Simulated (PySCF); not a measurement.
Someone meant to run PySCF with BLYP/STO-3G on C$_{4}$H$_{9}$Cl$_{2}$Sn (SMILES CCC[CH2][Sn+]([Cl])[Cl]), charge +1, singlet, at a GFN2-xTB geometry (such geometries of metal compounds can be far from the true shape) (all electrons, no relativity).

The PySCF input:
```python
from pyscf import gto, scf, dft

mol = gto.M(
    atom='''
Sn    0.395545    0.399773    0.527872
C    -0.191902   -1.693886   -0.668961
C    -0.812247   -1.371258   -1.964910
C    -1.220188   -2.732791   -2.621328
C    -2.462903   -3.353755   -2.011978
H     0.785434   -2.175533   -0.715809
H    -0.849993   -2.140077    0.076823
H    -1.718189   -0.769077   -1.862730
H    -0.112006   -0.871065   -2.637430
H    -1.411438   -2.497970   -3.670075
H    -0.383388   -3.430924   -2.581052
H    -3.283670   -2.641396   -1.981135
H    -2.289829   -3.737984   -1.010417
H    -2.774946   -4.192195   -2.631241
Cl    1.486253    0.997226    2.513820
Cl   -0.287181    2.377933   -0.500729
''',
    basis='sto-3g',
    charge=1,
    spin=0,
    verbose=4,
)

mf = dft.RKS(mol)
mf.xc = 'byp'
mf.kernel()
```

What the program printed (banner, timings and long lists left out):

```
[INPUT] 11 H     -0.383388000000  -3.430924000000  -2.581052000000 AA   -0.724498319445  -6.483506714197  -4.877481393261 Bohr   0.0
[INPUT] 12 H     -3.283670000000  -2.641396000000  -1.981135000000 AA   -6.205236983451  -4.991515026522  -3.743802565790 Bohr   0.0
[INPUT] 13 H     -2.289829000000  -3.737984000000  -1.010417000000 AA   -4.327149682087  -7.063766018006  -1.909411401605 Bohr   0.0
[INPUT] 14 H     -2.774946000000  -4.192195000000  -2.631241000000 AA   -5.243887950457  -7.922100410771  -4.972324857727 Bohr   0.0
[INPUT] 15 Cl     1.486253000000   0.997226000000   2.513820000000 AA    2.808611121813   1.884484024296   4.750431326454 Bohr   0.0
[INPUT] 16 Cl    -0.287181000000   2.377933000000  -0.500729000000 AA   -0.542693438179   4.493642112565  -0.946240672627 Bohr   0.0

nuclear repulsion = 895.245980461982
number of shells = 42
number of NR pGTOs = 222
number of NR cGTOs = 74
basis = sto-3g
ecp = {}

******** <class 'pyscf.dft.rks.RKS'> ********
method = RKS
initial guess = minao
damping factor = 0
level_shift factor = 0
DIIS = <class 'pyscf.scf.diis.CDIIS'>
diis_start_cycle = 1
diis_space = 8
diis_damp = 0
SCF conv_tol = 1e-09
SCF conv_tol_grad = None
SCF max_cycles = 50
direct_scf = True
direct_scf_tol = 1e-13
XC library pyscf.dft.libxc version 7.1.2
    S. Lehtola, C. Steigemann, M. J. T. Oliveira, and M. A. L. Marques,  SoftwareX 7, 1–5 (2018)
XC functionals = byp
Traceback (most recent call last):
  File "input.py", line 30, in <module>
  File "<string>", line 2, in kernel
  File "site-packages/pyscf/scf/hf.py", line 2089, in scf
  File "site-packages/pyscf/dft/rks.py", line 556, in dump_flags
  File "site-packages/pyscf/dft/rks.py", line 367, in dump_flags
  File "site-packages/pyscf/dft/libxc.py", line 301, in xc_reference
  File "site-packages/pyscf/dft/libxc.py", line 1435, in _get_xc
  File "site-packages/pyscf/dft/libxc.py", line 1426, in _get_system_xc
  File "site-packages/pyscf/dft/libxc.py", line 1279, in __init__
  File "site-packages/pyscf/dft/libxc.py", line 686, in parse_xc
  File "site-packages/pyscf/dft/libxc.py", line 637, in parse_token
KeyError: "LibXCFunctional: name 'BYP' not found."
```

Problem. Find the mistake and give the fix.

Solution. The functional is misspelt as byp. The program stops before any SCF cycle: `KeyError: "LibXCFunctional: name 'BYP' not found."`. Mend: type blyp.
```diff
 mf = dft.RKS(mol)
-mf.xc = 'byp'
+mf.xc = 'blyp'
 mf.kernel()
```
The mended run converges to -7031.18883 Eh.
